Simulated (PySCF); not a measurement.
Job file and geometry (Å, from GFN2-xTB) of an NMR shielding run on `[Ga-]([NH3+])([Cl])([Cl])[c]1ccccc1`, C$_{6}$H$_{8}$Cl$_{2}$GaN, PySCF 2.14.0, density-fitted response routines, GIAO PBE0/pcSseg-1 NMR shielding, non-relativistic, gas phase; density fitting, a coarse starting grid and PySCF grid level 2 are the driver's defaults:

```
$ OMP_NUM_THREADS=1 python probes_run.py task.json out

{"job": {"kind": "nmr", "xc": "PBE0", "basis": "pcSseg-1"}, "charge": 0, "multiplicity": 1}
N      2.821802    -0.447766    -0.849489
Ga     1.753422     0.216026     1.082413
Cl     2.756601     2.069268     1.243303
Cl     2.510103    -1.361025     2.270676
C     -0.174856     0.161516     0.466011
C     -0.804238     1.306215    -0.014519
C     -2.119505     1.258602    -0.444721
C     -2.820898     0.065647    -0.395343
C     -2.207005    -1.079308     0.084533
C     -0.891390    -1.031127     0.513257
H      2.756459     0.256571    -1.580391
H      2.476205    -1.331803    -1.214538
H      3.804273    -0.565218    -0.606150
H     -0.255603     2.241030    -0.046795
H     -2.599053     2.153323    -0.816044
H     -3.848578     0.029211    -0.726787
H     -2.755852    -2.009544     0.127494
H     -0.410646    -1.925301     0.895432
```

Question: What does the program print?

Answer: 
```
coarse grid: 76024 points
cycle   1  E = -3132.3047265050  dE =  7.906e-01  |g| = 1.094e+00  |ddm| = 4.329e+00
cycle   2  E = -3132.2255198841  dE =  7.921e-02  |g| = 1.336e+00  |ddm| = 1.726e+00
cycle   3  E = -3132.4431733009  dE = -2.177e-01  |g| = 9.069e-02  |ddm| = 1.045e+00
cycle   4  E = -3132.4444402457  dE = -1.267e-03  |g| = 3.227e-02  |ddm| = 1.446e-01
cycle   5  E = -3132.4446696447  dE = -2.294e-04  |g| = 9.984e-03  |ddm| = 4.857e-02
cycle   6  E = -3132.4446900789  dE = -2.043e-05  |g| = 4.447e-03  |ddm| = 1.324e-02
cycle   7  E = -3132.4446950287  dE = -4.950e-06  |g| = 1.103e-03  |ddm| = 4.990e-03
final grid: 158000 points
cycle   8  E = -3132.4447105824  dE =  4.834e-07  |g| = 1.812e-03  |ddm| = 3.607e-03
cycle   9  E = -3132.4447086072  dE =  1.975e-06  |g| = 3.212e-03  |ddm| = 4.776e-03
cycle  10  E = -3132.4447114441  dE = -2.837e-06  |g| = 2.790e-04  |ddm| = 3.202e-03
cycle  11  E = -3132.4447114626  dE = -1.853e-08  |g| = 1.954e-05  |ddm| = 2.654e-04
cycle  12  E = -3132.4447114627  dE = -7.822e-11  |g| = 5.281e-06  |ddm| = 2.584e-05
converged SCF energy = -3132.4447114627

GIAO shielding tensors (ppm)
atom      isotropic    diamagn.    paramagn.     s11        s22        s33       span
  0 N      222.706     316.146     -93.440    217.541    223.093    227.484      9.943
  1 Ga    1449.656    2639.284   -1189.628   1200.503   1570.349   1578.116    377.614
  2 Cl     984.588    1149.360    -164.771    886.641   1024.830   1042.294    155.653
  3 Cl     981.753    1149.396    -167.643    885.777   1018.219   1041.264    155.488
  4 C       37.857     261.637    -223.781    -48.482    -12.221    174.274    222.756
  5 C       46.262     252.857    -206.596    -70.565     36.984    172.367    242.932
  6 C       53.377     253.920    -200.543    -59.366     42.712    176.784    236.150
  7 C       51.829     254.488    -202.659    -59.645     36.861    178.270    237.915
  8 C       53.369     253.878    -200.509    -59.510     42.857    176.761    236.271
  9 C       46.439     253.090    -206.651    -70.441     37.716    172.041    242.482
 10 H       29.911      30.336      -0.425     23.782     26.467     39.484     15.702
 11 H       29.887      30.822      -0.935     23.620     26.560     39.483     15.863
 12 H       29.687      27.148       2.539     24.173     26.539     38.350     14.177
 13 H       23.665      32.919      -9.254     18.083     22.002     30.910     12.827
 14 H       24.034      30.410      -6.376     20.361     24.379     27.362      7.001
 15 H       24.031      29.429      -5.398     20.501     24.942     26.652      6.152
 16 H       24.032      30.536      -6.504     20.361     24.345     27.391      7.031
 17 H       23.676      33.137      -9.461     18.171     21.883     30.975     12.805
```

Relativistic effects, spin–orbit coupling among them, are left out; they matter for Ga and for the light atoms bonded to it.

Size and cost of the density-fitted run: 248 basis functions, 2.1 min wall time on 1 thread of an Arm Neoverse N1, shared host; peak memory 1.2 GiB.
